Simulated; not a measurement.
Consider the ligand exchange at the Si–N bond: `CN(C)[Si]O` + HCl → `O[Si]Cl` + `CNC`.

Calculated with an electronic-structure code (gas phase, PBE0-D4/def2-TZVP geometries, no zero-point term in ΔE). CCSD(T)/CBS adds triple-zeta CCSD(T) − MP2 to the extrapolated MP2 energy (def2 sets, frozen cores). This one scheme is used for every species. DFT in def2-TZVPP. B3LYP here is the variant with VWN-RPA as its local correlation; programs differ in this. HSE06 is defined as in plane-wave codes. One conformer a species, not always the lowest.

| level | ΔE (kJ/mol) | difference from CCSD(T)/CBS |
| --- | --- | --- |
| LDA (SPW92) | -26.7 | 7.4 |
| PBE-D4 | -37.5 | -3.4 |
| revPBE-D4 | -34.8 | -0.7 |
| BLYP-D4 | -35.2 | -1.1 |
| B97M-V | -39.9 | -5.8 |
| PBE0-D4 | -38.3 | -4.2 |
| B3LYP-D4 | -36.7 | -2.6 |
| r2SCANh-D4 | -37.5 | -3.4 |
| r2SCAN0-D4 | -38.4 | -4.3 |
| HSE06-D4 | -38.7 | -4.6 |
| BHLYP-D4 | -38.8 | -4.7 |
| CAM-B3LYP-D4 | -35.3 | -1.2 |
| ωB97X-V | -38.3 | -4.2 |
| ωB97M-V | -40.9 | -6.8 |
| B2PLYP | -39.6 | -5.5 |
| PBE-QIDH | -36.9 | -2.8 |
| PBE | -43.5 | -9.4 |
| revPBE | -49.8 | -15.7 |
| r2SCAN | -38.6 | -4.5 |
| PBE0 | -43.6 | -9.5 |
| B3LYP | -46.1 | -12.0 |
| r2SCANh | -39.4 | -5.3 |
| HSE06 | -43.7 | -9.6 |
| BHLYP | -45.9 | -11.8 |
| CAM-B3LYP | -40.8 | -6.7 |
| LC-ωPBE | -38.6 | -4.5 |
| RPA@PBE/def2-TZVPP | -29.6 | 4.5 |
| HF/def2-SVP | -49.4 | -15.3 |
| MP2/def2-SVP | -25.5 | 8.6 |
| CCSD/def2-SVP | -30.6 | 3.5 |
| CCSD(T)/def2-SVP | -27.5 | 6.6 |
| HF/def2-TZVPP | -53.2 | -19.1 |
| MP2/def2-TZVPP | -29.3 | 4.8 |
| SCS-MP2/def2-TZVPP | -32.0 | 2.1 |
| CCSD/def2-TZVPP | -33.1 | 1.0 |
| CCSD(T)/def2-TZVPP | -29.9 | 4.2 |
| HF/def2-QZVPP | -52.5 | -18.4 |
| MP2/def2-QZVPP | -31.4 | 2.7 |
| SCS-MP2/def2-QZVPP | -34.1 | 0.0 |
| MP2/CBS(def2) | -33.4 | 0.7 |
| CCSD(T)/CBS | -34.1 | 0 |

Largest T1 diagnostic among the species: 0.014.

At CCSD(T), def2-SVP lies +6.6 kJ/mol from the extrapolated value and def2-TZVPP +4.2 kJ/mol. Leaving LDA and LC-ωPBE aside and taking each functional with its dispersion term where it has one, the values spread over 6.2 kJ/mol, from ωB97M-V to revPBE-D4. LDA lies +16.8 kJ/mol from PBE without D4.

CCSD(T)/CBS has its own doubt, a few kJ/mol and more with outer-core shells, so smaller differences from it don't rank the levels.

Wall times of runs on species here (2 to 12 atoms): BLYP-D4/def2-TZVPP single point (4 runs), 0.2 to 1.4 s each; PBE-D4/def2-TZVPP single point (4 runs), 0.25 to 1.8 s each; CAM-B3LYP-D4/def2-TZVPP single point (4 runs), 0.25 to 2.2 s each; r2SCANh-D4/def2-TZVPP single point (4 runs), 0.6 to 2.7 s each; PBE0-D4/def2-TZVP relaxation (4 runs), 0.65 to 13 s each; PBE0-D4/def2-TZVP vibrational analysis (4 runs), 1.5 to 86 s each. They ran on 2 to 4 threads of Intel Xeon 6975P-C (where recorded). Some hosts were shared with other jobs. The program was a development build.
